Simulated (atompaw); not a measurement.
## LDA (PW92) PAW (atompaw) dataset for Fe (Z = 26), scalar-relativistic all-electron reference.

Fe (Z = 26), PAW, made with atompaw 4.2.0.5 (LDA (PW92), scalar-relativistic). Core [Ne], reference 3s2 3p6 3d6 4s1 4p0 (charge +1). Waves: 3s (bound): rc 1.15 bohr; 4s (bound): rc 1.55 bohr; 3p (bound): rc 1.05 bohr; 4p (bound, empty): rc 1.75 bohr; 3d (bound): rc 1.75 bohr; 3d channel at 0.6 Ry: rc 1.75 bohr; 4f channel at -0.15 Ry: rc 1.45 bohr. Local part: bessel scheme, radius 1.70 bohr. Core correction: smooth core density matched at 1.25 bohr. Augmentation charge: sinc compensation charge, radius 1.30 bohr; PAW radius 1.75 bohr; waves and projectors: custom rrkj gramschmidtortho.

All-electron outer shells of the reference configuration (LDA (PW92), scalar-relativistic, ld1.x):

| shell | level (eV) | outermost node (bohr) | outermost maximum (bohr) |
| --- | --- | --- | --- |
| 2p | -706.49 | – | 0.18 |
| 3s | -102.12 | 0.33 | 0.70 |
| 3p | -68.54 | 0.30 | 0.72 |
| 3d | -16.27 | – | 0.71 |
| 4s | -12.63 | 1.00 | 2.26 |
| 4p | -7.54 | 1.09 | 2.80 |

(1) Estimate the cutoffs (Ry, on a coarse ladder) from which the occupation-weighted sum of valence levels, in a spherical-Bessel basis at the reference potential, stays within 10 and 1 mRy of its value at 400 Ry.

(2) Does the potential have ghost states?

(3) Is the overlap operator S = 1 + Σ q|β⟩⟨β| positive definite (Bessel basis up to 400 Ry)?

(4) Which valence shell sets the plane-wave cutoff?

Answers

(1) 80 Ry and 140 Ry.

(2) No extra level below or beside the all-electron valence levels (s, p, d, f tested).

(3) Yes: its lowest eigenvalue is 0.10 (s channel).

(4) 3p: its level needs 80 Ry to come within 1 mRy, against 45 Ry for 4s.

Time and hardware: the atompaw run behind this took 3.5 s on one thread (processor not recorded).
